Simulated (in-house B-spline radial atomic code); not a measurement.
# No IX (No8+): [Rn] 5f8

Level of theory: Dirac-Kohn-Sham wB97X, spherical fractional occupations, Fermi nucleus of rms radius 5.89892 fm; calculated with an all-electron radial atomic-structure program (B-spline basis).

Screening seen three ways: the hydrogenic charge with the same mean radius, Z_r = [3n² - l(l+1)]/(2<r>), the one with the same energy, Z_e = n√(-2ε), and Slater's rules. Values are occupation-weighted means over j. An effective charge above Z reflects the relativistic contraction of the inner shells.

```csv
shell,electrons,ε (eV),<r> (bohr),Z_r,Z_e,Slater
1s,2,-149760,0.01162,129.07,104.91,101.70
2s,2,-29283,0.04784,125.41,92.78,97.85
2p,6,-24058,0.04585,109.06,84.10,97.85
3s,2,-7746.9,0.1253,107.72,71.59,90.75
3p,6,-6300.7,0.1308,95.58,64.56,90.75
3d,10,-4954.3,0.1216,86.34,57.25,80.85
4s,2,-2197.4,0.2699,88.91,50.83,74.25
4p,6,-1717.7,0.2927,78.59,44.94,74.25
4d,10,-1220.6,0.3055,68.74,37.89,62.85
4f,14,-768.27,0.2947,61.09,30.06,51.45
5s,2,-619.62,0.5451,68.80,33.74,44.35
5p,6,-460.86,0.612,59.64,29.10,44.35
5d,10,-289.22,0.7036,49.03,23.05,30.85
6s,2,-190.25,1.121,48.15,22.44,17.45
6p,6,-144.19,1.31,40.45,19.53,17.45
5f,8,-134.49,0.8842,35.62,15.72,21.55
```

The least bound orbital is 5f7/2 at -133.2 eV, while the most diffuse is 6p3/2 (<r> = 1.367 bohr against 0.8913 bohr): energy order and size order differ.

Spin-orbit splittings of the orbital energies (j = l + 1/2 above j = l - 1/2 when positive): 2p 6486 eV, 3p 1536 eV, 3d 290.1 eV, 4p 421.9 eV, 4d 74.1 eV, 4f 20.81 eV, 5p 112.4 eV, 5d 17.01 eV, 6p 24.73 eV, 5f 3.089 eV.

For the 1s electron the small component carries 16.3 % of the norm, the zero-frequency Breit interaction raises the level by 739.8 eV, self-energy by 541.8 eV, and vacuum polarisation lowers it by 159.5 eV.

Caution: exact exchange at fractional occupations of open shells leaves self-interaction of up to several eV.

Run time: the calculation behind this took 11 s of wall time on one thread (processor not recorded).
